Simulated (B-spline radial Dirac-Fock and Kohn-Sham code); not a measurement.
# How the binding energies of Bk⁹²⁺ add up

System: berkelium as Bk⁹²⁺, configuration [He] 2s2 2p1; nuclear rms radius 5.8153 fm (A = 247).

Model: relaxed Dirac-Fock hole states (ΔSCF) with Breit and QED corrections and a finite nucleus. Program: a radial finite-basis atomic code. The model has no electron correlation. Energies are counted from the vacuum level.

All terms are in eV, carry their sign (relaxation lowers the binding energy) and add up to the binding energy; ⟨r⟩ is the mean radius of the orbital in the initial state.

| subshell | −ε (Koopmans) | relaxation | Breit | QED | binding energy | ⟨r⟩ (bohr) |
| --- | --- | --- | --- | --- | --- | --- |
| K (1s) | 145548.4 | -11.44 | -456.08 | -314.15 | 144766.7 | 0.013 |
| L1 (2s) | 36605.0 | -0.96 | -55.06 | -58.02 | 36490.9 | 0.050 |
| L2,3 (2p) | 32659.3 | -0.90 | -48.99 | -9.08 | 32600.4 | 0.050 |

For the deepest level, K (1s), the Breit terms make up -0.315 % of the binding energy, QED -0.217 % and orbital relaxation -0.008 %.

Going to the tabulated ground configuration of the next ion removes an electron from L2,3 (2p), computed at 32600.4 eV. NIST lists 36200 ± 400 eV as the ionisation energy of this species (theoretical), +3599.62 eV from the computed value. Where a p, d or f shell is open in either ion the computed value averages over both j values and all terms, while the table refers to the lowest levels; that difference holds spin-orbit splitting (largest in heavy or highly charged ions), term energies where several electrons share open shells, and correlation, and it can reach 10 % or more.
